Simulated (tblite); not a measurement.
C6H4F3O2P.
Z-matrix (Å and degrees, GFN2-xTB geometry), rows numbered from 1:
```
C 
C   1  1.4800
O   2  1.3241  1  117.90
C   3  1.3544  2  111.55  1  -179.77
C   4  1.4873  3  116.96  2   179.93
F   5  1.3400  4  109.94  3  -179.37
F   5  1.3431  4  113.27  3    61.07
F   5  1.3429  4  113.20  3   -59.84
P   4  1.7114  3  116.49  2    -0.02
C   2  1.3832  1  127.79  3  -179.78
C  10  1.4544  2  124.43  1    -0.33
O  11  1.2050 10  125.18  2    -0.36
H   1  1.0864  2  109.95  3    -1.42
H   1  1.0888  2  109.94  3  -123.00
H   1  1.0891  2  109.86  3   119.85
H  11  1.1068 10  113.11  2   179.74
```

All values are computed: GFN2-xTB (tblite) harmonic vibrations without scaling, gas phase. This tight-binding method is rough: wavenumbers can miss measured ones by several per cent, in bad cases by 10 to 20. One conformer, not necessarily the lowest.

Harmonic wavenumbers (cm⁻¹): 27.0, 46.8, 62.0, 103.0, 126.2, 174.3, 199.4, 239.0, 268.0, 303.1, 342.1, 380.2, 438.7, 445.7, 508.2, 553.6, 558.9, 606.8, 645.1, 749.5, 780.4, 921.9, 961.8, 1018.5, 1021.3, 1030.3, 1039.7, 1078.7, 1206.3, 1214.2, 1285.6, 1314.3, 1375.5, 1389.3, 1422.8, 1439.0, 1489.8, 1737.0, 2773.2, 3013.1, 3032.6, 3059.0.

A = 1839, B = 490.9, C = 416.4 MHz; mass 195.990 u (most abundant isotopes); point group Cs, symmetry number 1.

Task: What is the zero-point energy?

Result: ½Σν̃ = 20191 cm⁻¹ = 57.73 kcal/mol.

Task: Give the ideal-gas entropy at 298.15 K and 1 bar in the rigid-rotor, harmonic-oscillator model (classical rotation).

Result: Translation 41.75, rotation 31.13, vibration 38.86: S = 111.7 cal/(mol K).

Task: And Cp and H(298.15 K) − H(0)?

Result: Cp = 43.18 cal/(mol K), of which vibrations give 35.23 (their classical limit is 42 R = 83.5); H(298.15 K) − H(0) = 8.10 kcal/mol without the zero-point energy, 5.73 from vibrations.

Task: How do the functions run with temperature in this model?

Result: 
```
T (K)  S (cal/(mol K))  Cp (cal/(mol K))  H − H(0) (kcal/mol)  G − H(0) (kcal/mol)  ln q(vib)
  100             77.5              22.2                 1.52                -6.23       3.04
  200             96.5              33.6                 4.33               -14.97       6.60
  300            112.0              43.3                 8.18               -25.42       9.94
  500            138.0              58.6                18.49               -50.51      16.09
  800            168.7              71.6                38.25               -96.72      24.22
 1000            185.3              76.6                53.11              -132.16      28.99
```

q(vib) and H(0) count from the zero-point level.

Task: Blend soft modes into free rotors: weight 1/[1 + (100 cm⁻¹/ν̃)⁴] for the oscillator and the rest for a rotor with moment μB/(μ + B), μ = h/(8π²ν), B = 10⁻⁴⁴ kg m². What vibrational entropy results?

Result: 34.43 cal/(mol K) in place of 38.86, which changes −T·S at 298.15 K by +1.32 kcal/mol.

Task: Which modes carry the vibrational entropy at 298.15 K?

Result: 27.0 cm⁻¹: 6.04; 46.8 cm⁻¹: 4.95; 62.0 cm⁻¹: 4.39; 103.0 cm⁻¹: 3.40; 126.2 cm⁻¹: 3.00; 174.3 cm⁻¹: 2.39 cal/(mol K); the other 36 give 14.69 together.

Hindered rotation and anharmonicity are outside this model. Other conformers, if any are populated, would add a mixing term that is left out.

The run took 2.3 s wall, 2.0 s CPU on one thread, Intel Xeon at 2.50 GHz (x86_64) (shared host). This covers the Hessian and the dipole derivatives.
